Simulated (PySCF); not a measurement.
PySCF input for HO₄S, SMILES [O]S(O)(=O)=O, multiplicity 2, ωB97X/def2-TZVP. Geometry optimised at TPSSh-D3(BJ)/def2-SVP. The isomer is the one that the SMILES or the coordinates give; other isomers of the formula were not compared. One conformer was computed; it need not be the lowest.

```python
import numpy as np
from pyscf import gto, scf, dft, lo
from pyscf.data import radii
from pyscf.prop.polarizability import uks as pol

mol = gto.M(
    atom='''
    O     0.38129711    0.87782769   -1.15267741
    S    -0.11033968    0.04432048    0.00000000
    O     0.38129718    0.87782770    1.15267738
    O    -1.49328728   -0.37501281    0.00000003
    O     0.73978046   -1.33003200   -0.00000001
    H     1.69273511   -1.11401224   -0.00000004
    ''',
    basis='def2-TZVP',
    charge=0,
    spin=1,
    max_memory=1600,
    verbose=4,
)
mf = dft.UKS(mol, xc='wb97x').density_fit(auxbasis='def2-universal-jkfit')
mf.grids.level = 3
mf.conv_tol = 1e-10
mf.max_cycle = 100
mf.kernel()
fine, coarse = mf.grids, dft.Grids(mol).set(level=1).build(with_non0tab=True)
for _ in range(3):  # follow internal instabilities
    mf.grids = coarse
    mo, _, stable, _ = mf.stability(return_status=True, nroots=4)
    mf.grids = fine
    if stable:
        break
    mf.kernel(mf.make_rdm1(mo, mf.mo_occ))
mf.analyze()

# [left out here: the lines that compute and print the populations, bond orders and multipoles]
```

Output:

```
[...]
spin_pop of  2 O 4px      -0.00011
spin_pop of  2 O 4py      -0.00021
spin_pop of  2 O 4pz      -0.00009
spin_pop of  2 O 3dxy     -0.00002
spin_pop of  2 O 3dyz     -0.00015
spin_pop of  2 O 3dz^2    -0.00008
spin_pop of  2 O 3dxz     -0.00015
spin_pop of  2 O 3dx2-y2   -0.00007
spin_pop of  2 O 4dxy     -0.00003
spin_pop of  2 O 4dyz     -0.00002
spin_pop of  2 O 4dz^2    -0.00013
spin_pop of  2 O 4dxz     -0.00002
spin_pop of  2 O 4dx2-y2   -0.00002
spin_pop of  2 O 4f-3      0.00001
spin_pop of  2 O 4f-2     -0.00006
spin_pop of  2 O 4f-1     -0.00002
spin_pop of  2 O 4f+0     -0.00005
spin_pop of  2 O 4f+1     -0.00000
spin_pop of  2 O 4f+2     -0.00007
spin_pop of  2 O 4f+3      0.00002
spin_pop of  3 O 1s       -0.00000
spin_pop of  3 O 2s       -0.00106
spin_pop of  3 O 3s       -0.00041
spin_pop of  3 O 4s       -0.00025
spin_pop of  3 O 5s       -0.00004
spin_pop of  3 O 2px      -0.00299
spin_pop of  3 O 2py      -0.00108
spin_pop of  3 O 2pz       0.07834
spin_pop of  3 O 3px       0.00001
spin_pop of  3 O 3py      -0.00023
spin_pop of  3 O 3pz      -0.00023
spin_pop of  3 O 4px      -0.00050
spin_pop of  3 O 4py      -0.00004
spin_pop of  3 O 4pz      -0.00000
spin_pop of  3 O 3dxy     -0.00006
spin_pop of  3 O 3dyz     -0.00002
spin_pop of  3 O 3dz^2    -0.00023
spin_pop of  3 O 3dxz     -0.00022
spin_pop of  3 O 3dx2-y2   -0.00017
spin_pop of  3 O 4dxy     -0.00003
spin_pop of  3 O 4dyz     -0.00001
spin_pop of  3 O 4dz^2    -0.00004
spin_pop of  3 O 4dxz     -0.00005
spin_pop of  3 O 4dx2-y2   -0.00003
spin_pop of  3 O 4f-3     -0.00001
spin_pop of  3 O 4f-2     -0.00000
spin_pop of  3 O 4f-1     -0.00001
spin_pop of  3 O 4f+0     -0.00002
spin_pop of  3 O 4f+1     -0.00004
spin_pop of  3 O 4f+2     -0.00001
spin_pop of  3 O 4f+3     -0.00001
spin_pop of  4 O 1s        0.00000
spin_pop of  4 O 2s       -0.00088
spin_pop of  4 O 3s       -0.00006
spin_pop of  4 O 4s       -0.00006
spin_pop of  4 O 5s       -0.00001
spin_pop of  4 O 2px      -0.00135
spin_pop of  4 O 2py      -0.00445
spin_pop of  4 O 2pz       0.00439
spin_pop of  4 O 3px      -0.00021
spin_pop of  4 O 3py      -0.00008
spin_pop of  4 O 3pz      -0.00013
spin_pop of  4 O 4px      -0.00006
spin_pop of  4 O 4py      -0.00008
spin_pop of  4 O 4pz      -0.00000
spin_pop of  4 O 3dxy     -0.00003
spin_pop of  4 O 3dyz     -0.00004
spin_pop of  4 O 3dz^2    -0.00008
spin_pop of  4 O 3dxz     -0.00001
spin_pop of  4 O 3dx2-y2   -0.00002
spin_pop of  4 O 4dxy     -0.00001
spin_pop of  4 O 4dyz     -0.00002
spin_pop of  4 O 4dz^2    -0.00003
spin_pop of  4 O 4dxz     -0.00001
spin_pop of  4 O 4dx2-y2   -0.00002
spin_pop of  4 O 4f-3     -0.00000
spin_pop of  4 O 4f-2     -0.00000
spin_pop of  4 O 4f-1     -0.00001
spin_pop of  4 O 4f+0     -0.00000
spin_pop of  4 O 4f+1     -0.00001
spin_pop of  4 O 4f+2     -0.00000
spin_pop of  4 O 4f+3     -0.00000
spin_pop of  5 H 1s        0.00008
spin_pop of  5 H 2s       -0.00006
spin_pop of  5 H 3s       -0.00002
spin_pop of  5 H 2px      -0.00001
spin_pop of  5 H 2py      -0.00001
spin_pop of  5 H 2pz       0.00000
 ** Mulliken Spin Density (per atom)  **
spin density of  0 O =      0.50940
spin density of  1 S =     -0.08606
spin density of  2 O =      0.50940
spin density of  3 O =      0.07056
spin density of  4 O =     -0.00328
spin density of  5 H =     -0.00001
 ** Mulliken pop alpha/beta on meta-lowdin orthogonal AOs **
 ** Mulliken pop       alpha | beta **
pop of  0 O 1s        0.99998 | 0.99998
pop of  0 O 2s        0.91566 | 0.91254
pop of  0 O 3s        0.00341 | 0.00397
pop of  0 O 4s        0.00105 | 0.00124
pop of  0 O 5s        0.00009 | 0.00011
pop of  0 O 2px       0.90116 | 0.81143
pop of  0 O 2py       0.85964 | 0.73493
pop of  0 O 2pz       0.84009 | 0.54553
pop of  0 O 3px       0.00179 | 0.00214
pop of  0 O 3py       0.00156 | 0.00180
pop of  0 O 3pz       0.00153 | 0.00161
pop of  0 O 4px       0.00040 | 0.00051
pop of  0 O 4py       0.00080 | 0.00102
pop of  0 O 4pz       0.00117 | 0.00126
pop of  0 O 3dxy      0.00177 | 0.00179
pop of  0 O 3dyz      0.00453 | 0.00468
pop of  0 O 3dz^2     0.00344 | 0.00353
pop of  0 O 3dxz      0.00290 | 0.00305
pop of  0 O 3dx2-y2    0.00162 | 0.00169
pop of  0 O 4dxy      0.00024 | 0.00027
pop of  0 O 4dyz      0.00053 | 0.00054
pop of  0 O 4dz^2     0.00048 | 0.00061
pop of  0 O 4dxz      0.00037 | 0.00039
pop of  0 O 4dx2-y2    0.00025 | 0.00027
pop of  0 O 4f-3      0.00007 | 0.00005
pop of  0 O 4f-2      0.00018 | 0.00024
pop of  0 O 4f-1      0.00023 | 0.00025
pop of  0 O 4f+0      0.00016 | 0.00021
pop of  0 O 4f+1      0.00014 | 0.00014
pop of  0 O 4f+2      0.00014 | 0.00020
pop of  0 O 4f+3      0.00007 | 0.00005
pop of  1 S 1s        0.99999 | 0.99999
pop of  1 S 2s        0.99984 | 0.99984
pop of  1 S 3s        0.50625 | 0.51335
pop of  1 S 4s        0.00752 | 0.00758
pop of  1 S 5s        0.00016 | 0.00016
pop of  1 S 2px       0.99995 | 0.99995
pop of  1 S 2py       0.99994 | 0.99995
pop of  1 S 2pz       0.99995 | 0.99995
pop of  1 S 3px       0.40107 | 0.41885
pop of  1 S 3py       0.39911 | 0.42235
pop of  1 S 3pz       0.40372 | 0.42386
pop of  1 S 4px       0.01042 | 0.01063
pop of  1 S 4py       0.01092 | 0.01113
pop of  1 S 4pz       0.01167 | 0.01235
pop of  1 S 5px       0.00329 | 0.00351
pop of  1 S 5py       0.00276 | 0.00288
pop of  1 S 5pz       0.00323 | 0.00327
pop of  1 S 6px       0.00031 | 0.00033
pop of  1 S 6py       0.00017 | 0.00018
pop of  1 S 6pz       0.00024 | 0.00021
pop of  1 S 3dxy      0.02098 | 0.02321
pop of  1 S 3dyz      0.01514 | 0.01630
pop of  1 S 3dz^2     0.01597 | 0.02523
pop of  1 S 3dxz      0.02365 | 0.02661
pop of  1 S 3dx2-y2    0.01640 | 0.01775
pop of  1 S 4dxy      0.00445 | 0.00447
pop of  1 S 4dyz      0.00411 | 0.00413
pop of  1 S 4dz^2     0.00315 | 0.00352
pop of  1 S 4dxz      0.00333 | 0.00339
pop of  1 S 4dx2-y2    0.00329 | 0.00335
pop of  1 S 4f-3      0.00131 | 0.00148
pop of  1 S 4f-2      0.00126 | 0.00114
pop of  1 S 4f-1      0.00071 | 0.00069
pop of  1 S 4f+0      0.00150 | 0.00019
pop of  1 S 4f+1      0.00041 | 0.00044
pop of  1 S 4f+2      0.00098 | 0.00102
pop of  1 S 4f+3      0.00073 | 0.00072
pop of  2 O 1s        0.99998 | 0.99998
pop of  2 O 2s        0.91566 | 0.91254
pop of  2 O 3s        0.00341 | 0.00397
pop of  2 O 4s        0.00105 | 0.00124
pop of  2 O 5s        0.00009 | 0.00011
pop of  2 O 2px       0.90116 | 0.81143
pop of  2 O 2py       0.85964 | 0.73493
pop of  2 O 2pz       0.84009 | 0.54553
pop of  2 O 3px       0.00179 | 0.00214
pop of  2 O 3py       0.00156 | 0.00180
pop of  2 O 3pz       0.00153 | 0.00161
pop of  2 O 4px       0.00040 | 0.00051
pop of  2 O 4py       0.00080 | 0.00102
pop of  2 O 4pz       0.00117 | 0.00126
pop of  2 O 3dxy      0.00177 | 0.00179
pop of  2 O 3dyz      0.00453 | 0.00468
pop of  2 O 3dz^2     0.00344 | 0.00353
pop of  2 O 3dxz      0.00290 | 0.00305
pop of  2 O 3dx2-y2    0.00162 | 0.00169
pop of  2 O 4dxy      0.00024 | 0.00027
pop of  2 O 4dyz      0.00053 | 0.00054
pop of  2 O 4dz^2     0.00048 | 0.00061
pop of  2 O 4dxz      0.00037 | 0.00039
pop of  2 O 4dx2-y2    0.00025 | 0.00027
pop of  2 O 4f-3      0.00007 | 0.00005
pop of  2 O 4f-2      0.00018 | 0.00024
pop of  2 O 4f-1      0.00023 | 0.00025
pop of  2 O 4f+0      0.00016 | 0.00021
pop of  2 O 4f+1      0.00014 | 0.00014
pop of  2 O 4f+2      0.00014 | 0.00020
pop of  2 O 4f+3      0.00007 | 0.00005
pop of  3 O 1s        0.99998 | 0.99998
pop of  3 O 2s        0.89476 | 0.89582
pop of  3 O 3s        0.00393 | 0.00434
pop of  3 O 4s        0.00113 | 0.00138
pop of  3 O 5s        0.00007 | 0.00011
pop of  3 O 2px       0.73058 | 0.73357
pop of  3 O 2py       0.86349 | 0.86457
pop of  3 O 2pz       0.87483 | 0.79649
pop of  3 O 3px       0.00110 | 0.00109
pop of  3 O 3py       0.00219 | 0.00242
pop of  3 O 3pz       0.00203 | 0.00226
pop of  3 O 4px       0.00156 | 0.00206
pop of  3 O 4py       0.00051 | 0.00055
pop of  3 O 4pz       0.00033 | 0.00033
pop of  3 O 3dxy      0.00483 | 0.00489
pop of  3 O 3dyz      0.00041 | 0.00044
pop of  3 O 3dz^2     0.00195 | 0.00218
pop of  3 O 3dxz      0.00417 | 0.00438
pop of  3 O 3dx2-y2    0.00545 | 0.00561
pop of  3 O 4dxy      0.00058 | 0.00061
pop of  3 O 4dyz      0.00009 | 0.00010
pop of  3 O 4dz^2     0.00022 | 0.00026
pop of  3 O 4dxz      0.00056 | 0.00061
pop of  3 O 4dx2-y2    0.00059 | 0.00062
pop of  3 O 4f-3      0.00035 | 0.00035
pop of  3 O 4f-2      0.00008 | 0.00009
pop of  3 O 4f-1      0.00003 | 0.00004
pop of  3 O 4f+0      0.00012 | 0.00013
pop of  3 O 4f+1      0.00019 | 0.00023
pop of  3 O 4f+2      0.00015 | 0.00015
pop of  3 O 4f+3      0.00036 | 0.00037
pop of  4 O 1s        0.99998 | 0.99998
pop of  4 O 2s        0.84630 | 0.84718
pop of  4 O 3s        0.00258 | 0.00265
pop of  4 O 4s        0.00092 | 0.00098
pop of  4 O 5s        0.00009 | 0.00010
pop of  4 O 2px       0.70183 | 0.70318
pop of  4 O 2py       0.79729 | 0.80174
pop of  4 O 2pz       0.95066 | 0.94627
pop of  4 O 3px       0.00362 | 0.00383
pop of  4 O 3py       0.00138 | 0.00146
pop of  4 O 3pz       0.00220 | 0.00233
pop of  4 O 4px       0.00068 | 0.00074
pop of  4 O 4py       0.00156 | 0.00164
pop of  4 O 4pz       0.00026 | 0.00026
pop of  4 O 3dxy      0.00337 | 0.00340
pop of  4 O 3dyz      0.00223 | 0.00228
pop of  4 O 3dz^2     0.00232 | 0.00239
pop of  4 O 3dxz      0.00009 | 0.00011
pop of  4 O 3dx2-y2    0.00302 | 0.00303
pop of  4 O 4dxy      0.00038 | 0.00039
pop of  4 O 4dyz      0.00034 | 0.00036
pop of  4 O 4dz^2     0.00031 | 0.00034
pop of  4 O 4dxz      0.00004 | 0.00004
pop of  4 O 4dx2-y2    0.00038 | 0.00040
pop of  4 O 4f-3      0.00007 | 0.00008
pop of  4 O 4f-2      0.00004 | 0.00004
pop of  4 O 4f-1      0.00015 | 0.00016
pop of  4 O 4f+0      0.00014 | 0.00014
pop of  4 O 4f+1      0.00018 | 0.00018
pop of  4 O 4f+2      0.00003 | 0.00003
pop of  4 O 4f+3      0.00027 | 0.00027
pop of  5 H 1s        0.30180 | 0.30171
pop of  5 H 2s        0.00515 | 0.00521
pop of  5 H 3s        0.00325 | 0.00327
pop of  5 H 2px       0.00049 | 0.00049
pop of  5 H 2py       0.00053 | 0.00054
pop of  5 H 2pz       0.00069 | 0.00068
In total            25.00000 | 24.00000
 [note: PySCF takes these on meta-Lowdin orbitals]
 ** Mulliken atomic charges   ( Nelec_alpha | Nelec_beta ) **
charge of  0O =     -0.58147  (     4.54544      4.03604 )
charge of  1S =      2.15815  (     6.87789      6.96396 )
charge of  2O =     -0.58148  (     4.54544      4.03604 )
charge of  3O =     -0.72271  (     4.39664      4.32607 )
charge of  4O =     -0.64868  (     4.32270      4.32598 )
charge of  5H =      0.37619  (     0.31190      0.31191 )
Dipole moment(X, Y, Z, Debye):  2.71065, -0.89019, -0.00001
Mulliken charges [-0.2696  0.9234 -0.2696 -0.3602 -0.3831  0.3592] spin [ 5.244e-01 -1.311e-01  5.244e-01  8.270e-02 -3.000e-04 -1.000e-04]
lowdin charges [-0.1343  0.4513 -0.1343 -0.2178 -0.1552  0.1903] spin [ 4.919e-01 -5.530e-02  4.919e-01  7.350e-02 -1.600e-03 -4.000e-04]
meta_lowdin charges [-0.5815  2.1582 -0.5815 -0.7227 -0.6487  0.3762] spin [ 0.5094 -0.0861  0.5094  0.0706 -0.0033 -0.    ]
bond order O1-S2: Mayer 1.524, Wiberg (Lowdin) 2.016
bond order O1-O3: Mayer 0.290, Wiberg (Lowdin) 0.379
bond order S2-O3: Mayer 1.524, Wiberg (Lowdin) 2.016
bond order O1-O4: Mayer 0.063, Wiberg (Lowdin) 0.139
bond order S2-O4: Mayer 1.981, Wiberg (Lowdin) 2.426
bond order O3-O4: Mayer 0.063, Wiberg (Lowdin) 0.139
bond order O1-O5: Mayer 0.033, Wiberg (Lowdin) 0.101
bond order S2-O5: Mayer 1.122, Wiberg (Lowdin) 1.485
bond order O3-O5: Mayer 0.033, Wiberg (Lowdin) 0.101
bond order O4-O5: Mayer 0.019, Wiberg (Lowdin) 0.112
bond order O5-H6: Mayer 0.848, Wiberg (Lowdin) 1.022
dipole / D [ 2.7106 -0.8902 -0.    ] traceless quadrupole (Buckingham) / D A [[ 3.8506 -5.1712 -0.    ]
 [-5.1712 -2.3803 -0.    ]
 [-0.     -0.     -1.4703]]
ESP charges [-0.2877  0.9679 -0.2877 -0.3484 -0.4648  0.4208]
Isotropic polarizability 38.1213988733
Polarizability anisotropy 15.4559619617
 [note: in bohr^3; PySCF takes this anisotropy from the diagonal elements only, leaving out the xy element of 1.644, so the rotation-invariant value is slightly larger]
```

The run converged.
